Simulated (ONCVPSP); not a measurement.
## Pseudopotentials across the periodic table

Generated with ld1.x 7.5 (TM, RRKJ, ultrasoft, PAW), atompaw 4.2 or ONCVPSP 4.0.1. The cutoff is in Ry: for ld1.x and atompaw files where the sum of valence levels is converged to 10 mRy in a Bessel basis, for ONCV files where the hardest occupied wave has 1 mHa per electron of residual kinetic energy. The error is the largest all-electron minus pseudo excitation energy over each file’s own four to seven test configurations (ionisations up to +4, promotions, holes and added fractions of an electron), all of which were solved. The labels leave out finer settings (local radius, basis sizes, second energies), which also bear on the numbers. Spin-polarised tests are not counted. The rows are a selection from randomly drawn settings: files with unsolved tests, undetermined cutoffs or missed reference levels are left out.

A true bound ghost makes a file unfit for plane-wave use even where its test errors are small: the radial tests pick states by their node count and pass the ghost by.

```csv
element,potential,cutoff (Ry),largest error (meV),bound ghosts
Zn,"ONCV, LDA (Perdew-Wang 92), scalar-relativistic, rc 1.20/1.45/1.40 (spd), local smoothed, core correction no, reference 3s2 3p6 3d10 4s1.5 4p0.5, qcut 11.1/11/10.9, projectors 2/2/2",100,+71,none
Dy,"ONCV, PBE, scalar-relativistic, rc 2.50/2.10/3.60/3.95 (spdf), local smoothed, core correction yes, reference 5s2 5p6 5d1 6s1.75 6p0.25, qcut 6.1/7.4/4.9/3.2, projectors 2/2/3/2",28,+9.2,none
W,"ONCV, PBE, scalar-relativistic, rc 2.00/1.80/1.70/0.65 (spdf), local smoothed, core correction no, reference 4f14 5s2 5p6 5d4 6s2, qcut 4.2/5.8/4.8/26.2, projectors 2/2/2/2",570,-97,"s, p, d"
Bi,"ONCV, Wu-Cohen, non-relativistic, rc 1.50/1.70/1.20/1.30 (spdf), local smoothed, core correction yes, reference 5s2 5p6 5d10 6s2 6p3, qcut 9.1/7.6/7.7/7.6, projectors 2/2/2/2",58,-2.8,f
Cf,"ONCV, PBE, fully relativistic, rc 2.90/2.40/3.15/1.10 (spdf), local smoothed, core correction no, reference 5f9 6p6 6d1 7s2, qcut 1.9/4.8/4.9/10.1, projectors 2/2/3/2",306,-219,"s, p3/2, p1/2"
```

(1) Fill in the row for Mn: ONCV, LDA (Perdew-Wang 92), scalar-relativistic, rc 1.45/1.45/1.65 (spd), local smoothed, core correction yes, reference 3s2 3p6 3d5.5 4s1.5, qcut 8.9/7.4/10, projectors 3/2/2.

Answers

(1) cutoff 74 Ry, largest error -35 meV, bound ghosts: none.

Cost: 6 timed runs behind this needed 5.2 to 11 s of wall time each (median 6.8 s), on one thread (processor not recorded).
